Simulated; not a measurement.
Reaction (redistribution): `O[C](F)(Cl)[ZnH]` + `CN(C)[SiH3]` → `C[N](C)[ZnH]` + `OC(F)([SiH3])Cl`

Gas-phase electronic energies from the program, PBE0-D4/def2-TZVP geometries. CBS: MP2 limit from def2 TZ/QZ plus the TZ coupled-cluster correction, frozen cores. DFT in def2-TZVPP. B3LYP here is the variant with VWN-RPA as its local correlation; programs differ in this. HSE06 is defined as in plane-wave codes. Scalar relativity is left out up to krypton. One conformer a species, not always the lowest.

| level | ΔE (kJ/mol) | difference from CCSD(T)/CBS |
| --- | --- | --- |
| revPBE-D4 | 33.7 | 1.0 |
| BLYP-D4 | 33.9 | 1.2 |
| B97M-V | 40.2 | 7.5 |
| PBE0-D4 | 35.3 | 2.6 |
| B3LYP-D4 | 36.4 | 3.7 |
| r2SCANh-D4 | 34.1 | 1.4 |
| r2SCAN0-D4 | 36.2 | 3.5 |
| HSE06-D4 | 35.4 | 2.7 |
| BHLYP-D4 | 40.2 | 7.5 |
| CAM-B3LYP-D4 | 35.2 | 2.5 |
| ωB97X-V | 34.4 | 1.7 |
| ωB97M-V | 37.6 | 4.9 |
| B2PLYP | 33.3 | 0.6 |
| PBE-QIDH | 34.3 | 1.6 |
| PBE | 31.3 | -1.4 |
| revPBE | 32.5 | -0.2 |
| BLYP | 33.2 | 0.5 |
| r2SCAN | 32.6 | -0.1 |
| PBE0 | 35.1 | 2.4 |
| B3LYP | 36.0 | 3.3 |
| r2SCANh | 34.0 | 1.3 |
| r2SCAN0 | 36.1 | 3.4 |
| HSE06 | 35.1 | 2.4 |
| BHLYP | 39.9 | 7.2 |
| CAM-B3LYP | 35.0 | 2.3 |
| HF/def2-SVP | 37.3 | 4.6 |
| MP2/def2-SVP | 28.5 | -4.2 |
| CCSD/def2-SVP | 29.6 | -3.1 |
| CCSD(T)/def2-SVP | 29.2 | -3.5 |
| HF/def2-TZVPP | 45.2 | 12.5 |
| MP2/def2-TZVPP | 29.4 | -3.3 |
| SCS-MP2/def2-TZVPP | 31.2 | -1.5 |
| CCSD/def2-TZVPP | 33.4 | 0.7 |
| CCSD(T)/def2-TZVPP | 31.7 | -1.0 |
| HF/def2-QZVPP | 44.5 | 11.8 |
| MP2/def2-QZVPP | 29.7 | -3.0 |
| SCS-MP2/def2-QZVPP | 31.5 | -1.2 |
| HF/CBS(def2) | 44.4 | 11.7 |
| MP2/CBS(def2) | 30.4 | -2.3 |
| CCSD/CBS(def2) | 34.4 | 1.7 |
| CCSD(T)/CBS | 32.7 | 0 |

Largest T1 diagnostic among the species: 0.015.

From PBE to PBE0 (25 % exact exchange), in def2-TZVPP and without D4, ΔE moves by +3.8 kJ/mol. Leaving LDA and LC-ωPBE aside and taking each functional with its dispersion term where it has one, the values, not all of them listed here, spread over 8.6 kJ/mol, from PBE-D4 to B97M-V. LDA lies −4.2 kJ/mol from PBE without D4. At CCSD(T), def2-SVP lies −3.5 kJ/mol from the extrapolated value and def2-TZVPP −1.0 kJ/mol.

CCSD(T)/CBS has its own doubt, a few kJ/mol, so smaller differences from it don't rank the levels.

Wall times of runs on species here (7 to 13 atoms): BLYP-D4/def2-TZVPP single point (4 runs), 1.3 to 2 s each; LC-wPBE/def2-TZVPP single point (3 runs), 2.1 to 2.6 s each; CCSD(T)/def2-SVP single point (2 runs), 2.5 to 3.2 s each; B3LYP-D4/def2-TZVPP single point (4 runs), 3.4 to 4.9 s each; MP2/def2-QZVPP single point (2 runs), 15 to 16 s each; PBE0-D4/def2-TZVP vibrational analysis (4 runs), 97 s to 2 min each. They ran on 4 threads of various AMD EPYC, Arm Neoverse and Intel Xeon processors. The hosts were shared, and the program was a development build.
